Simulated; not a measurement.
Saddle point of C2H10Si2, closed shell (C₂H₁₀Si₂ (CC[SiH2][SiH3]) → Si₂H₆ ([SiH3][SiH3]) + C₂H₄ (C=C); bonds formed: Si1–H4; bonds broken: Si1–C2, C3–H4), PBE0-D4/def2-TZVP structure:

```
14
angstrom
Si -0.1973 0.3670 1.1485
C 0.1056 -1.4380 -0.1137
C 1.3668 -0.8429 -0.2354
H 1.2670 0.5902 0.4882
H 0.4390 -0.5138 2.1691
H -1.0586 1.1721 2.1267
Si -1.1200 1.3086 -0.7897
H -0.0358 -2.2557 0.5807
H -0.5657 -1.4333 -0.9644
H 1.6540 -0.3748 -1.1708
H 2.1800 -1.1583 0.4085
H -0.3356 0.9699 -2.0122
H -2.5146 0.8179 -0.9849
H -1.1849 2.7909 -0.6505
```

Energies are electronic, without zero-point energy. Barriers and step energies count from the start structure reached by relaxing down the imaginary mode; all methods use the PBE0-D4 structures, on which another method's saddle can fall below an end. Program: an electronic-structure code. Basis: def2-TZVPP, with def2-QZVPP for the basis limit. Cores are frozen in the correlated methods. B3LYP uses VWN-RPA correlation. Extrapolation: Hartree–Fock as exp(−7.88 √X), correlation as X^−2.97.

```
      method  barrier (eV)  step energy (eV)
       SPW92         3.011             1.690
      PBE-D4         3.121             1.409
     BLYP-D4         3.225             1.153
   r2SCAN-D4         3.309             1.424
      B97M-V             ?             1.361
     PBE0-D4         3.406             1.509
    B3LYP-D4         3.461             1.257
  r2SCAN0-D4         3.504             1.500
    BHLYP-D4             ?             1.341
CAM-B3LYP-D4         3.656             1.340
     wB97X-V         3.665             1.435
     wB97M-V         3.505             1.365
      B2PLYP             ?             1.297
    PBE-QIDH         3.590             1.557
  RPA on PBE         3.495             1.247
          HF         4.345             1.144
         MP2         3.519             1.433
        CCSD         3.723             1.316
     CCSD(T)         3.548             1.311
```

(1) Fill in the withheld barriers. (To be estimated.)

T1 diagnostic: at most 0.017.

## Answers

(1) The calculation gives: BHLYP-D4 3.792; B97M-V 3.338; B2PLYP 3.547 eV. Each is the energy of the saddle less that of the start structure, by the same method.

For comparison, the barrier by CCSD(T) at an estimated basis limit (MP2 extrapolated from triple and quadruple zeta, plus CCSD(T) − MP2 in triple zeta) is 3.541 eV.

Labels in which every atom is bracketed show which atoms are joined, not bond orders.

For scale, one of the runs: CCSD(T)/def2-TZVPP, 286 basis functions, launched by `dft run in.yaml --threads 8 --pin off --events-out ev --progress --plain --max-ram 19148MiB`. Hardware: 8 CPU threads of an Intel Xeon Platinum 8488C, shared host. Wall time 48 s; peak host memory 8.2 GiB.
